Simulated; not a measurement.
Values are calculated unless marked as measured or tabulated.
Cf V, configuration [Rn] 5f8.

Level of theory: Dirac Kohn-Sham, BLYP, spin-unpolarised, spherical densities, finite nucleus; open shells fill j = l - 1/2 first; Fermi nuclear charge, rms radius 5.84 fm (estimated from 0.836 A^(1/3) + 0.57 fm) (a radial shooting solver on a logarithmic mesh with Libxc functionals).

Energy parts (hartree):
| part | energy |
|---|---|
| total | -33074.0338 |
| kinetic | 41983.1776 |
| electron-nucleus | -86584.2677 |
| Hartree | 12066.1267 |
| exchange-correlation | -539.0705 |

Orbitals (lengths in bohr, moments of r in powers of bohr):
| orbital | occ. | eigenvalue (hartree) | <1/r> |
|---|---|---|---|
| 1s1/2 | 2 | -4967.160 | 137.8 |
| 2s1/2 | 2 | -952.0780 | 35.37 |
| 2p1/2 | 2 | -921.4944 | 35.41 |
| 2p3/2 | 4 | -727.9395 | 24.53 |
| 3s1/2 | 2 | -246.3677 | 12.77 |
| 3p1/2 | 2 | -232.0968 | 12.70 |
| 3p3/2 | 4 | -186.7662 | 9.809 |
| 3d3/2 | 4 | -164.1572 | 9.713 |
| 3d5/2 | 6 | -155.3130 | 9.171 |
| 4s1/2 | 2 | -66.24965 | 5.482 |
| 4p1/2 | 2 | -59.63087 | 5.377 |
| 4p3/2 | 4 | -47.43815 | 4.387 |
| 4d3/2 | 4 | -36.92947 | 4.213 |
| 4d5/2 | 6 | -34.74107 | 4.022 |
| 4f5/2 | 6 | -20.89641 | 3.778 |
| 4f7/2 | 8 | -20.29659 | 3.707 |
| 5s1/2 | 2 | -16.39480 | 2.480 |
| 5p1/2 | 2 | -13.68923 | 2.370 |
| 5p3/2 | 4 | -10.58017 | 1.994 |
| 5d3/2 | 4 | -6.60070 | 1.777 |
| 5d5/2 | 6 | -6.13576 | 1.702 |
| 6s1/2 | 2 | -3.63796 | 1.057 |
| 6p1/2 | 2 | -2.80540 | 0.9510 |
| 6p3/2 | 4 | -2.26222 | 0.7983 |
| 5f5/2 | 6 | -1.80338 | 1.225 |
| 5f7/2 | 2 | -1.73572 | 1.195 |

The highest occupied level is 5f7/2 at -47.231 eV. Summed over all electrons, <r^2> = 45.46 bohr^2, which gives a Langevin (diamagnetic) susceptibility term of -36 x 10^-6 cm^3/mol. The electron density at the nucleus is 1.028e+07 e/bohr^3. For comparison, the ionisation energy in NIST's Atomic Spectra Database is 52 eV (theoretical). In exact Kohn-Sham theory the highest level is minus the ionisation energy, but local and semilocal functionals leave it too shallow, through self-interaction and a potential that decays too fast; potentials with the right tail come closer.

Beside tabulated values, note that spin-unpolarised runs miss the spin-polarisation part of the exchange energy of open shells.

Cost: the calculation behind this took 0.19 s (wall time) on one thread (processor not recorded).
